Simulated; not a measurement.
The first iterations of a band of CH7BFN (11 atoms, charge 0, multiplicity 1).

Level of theory: RKS PBE-D4/6-31G*.

- movable images: 9
- climbing image: yes
- spring: 5.0 eV/Å²
- optimiser: quadratic models (default)
- start path: through a guess of the saddle point
- force threshold: 0.05 eV/Å
- iteration limit: 60
- end points: relaxed

Image 0:

```xyz
11
Properties=species:S:1:pos:R:3
B 0.011 -0.290 0.423
C -0.042 0.406 1.871
H -1.022 0.287 2.373
H 0.739 0.033 2.565
H 0.123 1.495 1.776
F 1.281 -0.300 -0.185
H -0.897 0.001 -0.350
N -0.250 -1.980 0.690
H -1.054 -2.344 0.165
H 0.596 -2.454 0.347
H -0.374 -2.221 1.682
```

Image 10:

```xyz
11
Properties=species:S:1:pos:R:3
B -0.137 -0.788 -0.968
C -0.036 0.109 2.944
H -0.416 0.935 3.564
H 0.859 -0.319 3.421
H 0.216 0.487 1.942
F 0.347 0.383 -0.489
H -0.585 -0.819 -2.087
N -0.107 -1.932 -0.157
H -0.461 -2.832 -0.470
H 0.248 -1.926 0.798
H -0.817 -0.664 2.860
```

| iteration | highest image above the first end (eV) | largest band force component (eV/Å) |
| --- | --- | --- |
| 1 | 11.335 | 37.544 |
| 2 | 4.478 | 6.483 |
| 3 | 3.215 | 2.967 |
| 4 | 2.515 | 3.962 |
| 5 | 2.028 | 1.271 |
| 6 | 2.052 | 3.187 |
| 7 | 2.176 | 1.987 |

Does the band converge within its limit, and where does its top end?

It converged. It ended after 22 iterations with the highest image 1.604 eV above the first end. The profile has 2 maxima (images 1, 3) with wells between them (image 2): this band takes more than one step, which may be the mechanism or a detour left from its start path. Neighbouring images differ by up to 1.6 eV, so the band resolves the path poorly. A vibrational analysis at the climbing image gives one clearly imaginary mode, 1339i cm⁻¹: a first-order saddle point. The orbitals stay closed-shell, which can raise the energy where a bond breaks towards radicals; this wasn't checked here.

The run took 7.6 min on 1 thread of Arm Neoverse V1 (shared host), peak memory 0.12 GiB.
